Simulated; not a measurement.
All-electron atom: Po V in [Kr] 4d10 4f14 5s2 5p5 5d10 6s2 7s1 (not the ground configuration). Calculated with a radial shooting solver on a logarithmic mesh with Libxc functionals: Dirac Kohn-Sham, BLYP, spin-unpolarised, spherical densities, finite nucleus; open shells fill j = l - 1/2 first; Fermi nuclear charge, rms radius 5.5628 fm.

Radial electron density D(r) = 4 pi r^2 rho(r):

```
   r/bohr * D(r) (the largest magnitude, 159, reaches the edge; | marks zero)
 0.002839 |                  *
 0.003332 |                      *
 0.003878 |                         *
 0.004551 |                             *
 0.005299 |                                 *
 0.006218 |                                    *
 0.007239 |                                       *
 0.008495 |                                         *
 0.009889 |                                          *
   0.0116 |                                          *
  0.01351 |                                         *
  0.01585 |                                       *
  0.01846 |                                     *
  0.02166 |                                     *
  0.02521 |                                       *
  0.02959 |                                           *
  0.03445 |                                               *
  0.04042 |                                                    *
  0.04706 |                                                      *
  0.05523 |                                                     *
  0.06429 |                                                *
  0.07545 |                                            *
  0.08783 |                                           *
   0.1031 |                                              *
     0.12 |                                                  *
   0.1408 |                                                   *
   0.1639 |                                             *
   0.1924 |                                    *
    0.224 |                              *
   0.2628 |                              *
    0.306 |                                 *
    0.359 |                                  *
    0.418 |                             *
   0.4905 |                    *
    0.571 |              *
   0.6701 |          *
   0.7801 |         *
   0.9155 |       *
    1.066 |      *
    1.251 |    *
    1.456 |  *
    1.709 | *
    1.989 |*
    2.334 *
    2.717 *
    3.189 *
    3.712 *
    4.357 *
    5.072 *
    5.952 *
    6.929 *
    8.131 *
```

D(r) has 4 maxima, at r = 0.0104, 0.0478, 0.133, 0.339 bohr, and minima at 0.0206, 0.0851, 0.241 bohr, inside which lie 2.05, 11.02, 30.07 electrons.

Run time: the run behind this needed 0.17 s of wall time on one thread (processor not recorded).
